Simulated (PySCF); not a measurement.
Ions at one geometry of [Ra(H2O)9]2+

PySCF 2.14.0, RKS BP86, Ra CRENBL with ECP78, O def2-SVP, H def2-SVP; non-relativistic Hamiltonian with scalar-relativistic core potentials where named; density fitting; no spin-orbit coupling; singlets restricted, open shells unrestricted. The geometry is relaxed for charge +2, singlet, vacuum:

```xyz
28

Ra    0.0000    0.0000    0.0000
O     2.1002    0.0000    2.1016
H     2.0797    0.0000    3.0790
H     3.0575    0.0000    1.9013
O    -1.0501    1.8188    2.1016
H    -1.0398    1.8011    3.0790
H    -1.5288    2.6479    1.9013
O    -1.0501   -1.8188    2.1016
H    -1.0399   -1.8011    3.0790
H    -1.5288   -2.6479    1.9013
O     2.1002    0.0000   -2.1016
H     3.0575    0.0000   -1.9013
H     2.0797    0.0000   -3.0790
O    -1.0501    1.8188   -2.1016
H    -1.5288    2.6479   -1.9013
H    -1.0398    1.8011   -3.0790
O    -1.0501   -1.8188   -2.1016
H    -1.5288   -2.6479   -1.9013
H    -1.0399   -1.8011   -3.0790
O     1.4511    2.5134    0.0000
H     1.7522    3.0348    0.7699
H     1.7522    3.0348   -0.7699
O    -2.9023    0.0000    0.0000
H    -3.5043    0.0000    0.7699
H    -3.5043    0.0000   -0.7699
O     1.4511   -2.5134    0.0000
H     1.7521   -3.0348    0.7699
H     1.7521   -3.0348   -0.7699
```

Energies count from the relaxed state; an electron taken off or put on is at rest in vacuum. Charges and spins are Mulliken's.

```json
{"state": "charge +2, singlet, vacuum", "energy (eV)": "0.00", "spin squared": "0.00", "charge on Ra1 (e)": "0.65", "spin on Ra1 (e)": "0.00", "dipole about the centre of mass (D)": "0.00"}
{"state": "charge +3, doublet, vacuum", "energy (eV)": "15.39", "spin squared": "0.75", "charge on Ra1 (e)": "0.75", "spin on Ra1 (e)": "-0.02", "dipole about the centre of mass (D)": "0.00"}
```

Task: What does the state charge +1, doublet, vacuum give?

Result: energy (eV) -5.53, spin squared 0.75, charge on Ra1 (e) 0.02, spin on Ra1 (e) 0.58, dipole about the centre of mass (D) 0.04.

With an electron taken off (doublet) the charges change, summed by element, by Ra +0.11 e, O +0.39 e, H +0.51 e. The vertical ionisation energy is 15.39 eV, against −ε(HOMO) = 13.28 eV of the relaxed state. The level lies 2.1 eV too high, as is usual for semilocal functionals and global hybrids, which keep a self-interaction error.

With an electron put on (doublet) the charges change, summed by element, by Ra -0.63 e, O +0.35 e, H -0.71 e. The vertical electron affinity is 5.53 eV, against −ε(LUMO) = 6.99 eV of the relaxed state.

Open shells may have lower solutions than those found.

No frequency check is given that shows the relaxed geometry to be a minimum.

Cost: 4 timed runs behind this (inputs of 28 atoms) took 17 s to 2.9 min of wall time each, on 4 threads of Arm Neoverse V2. The hosts were shared with other jobs, which can slow a run.
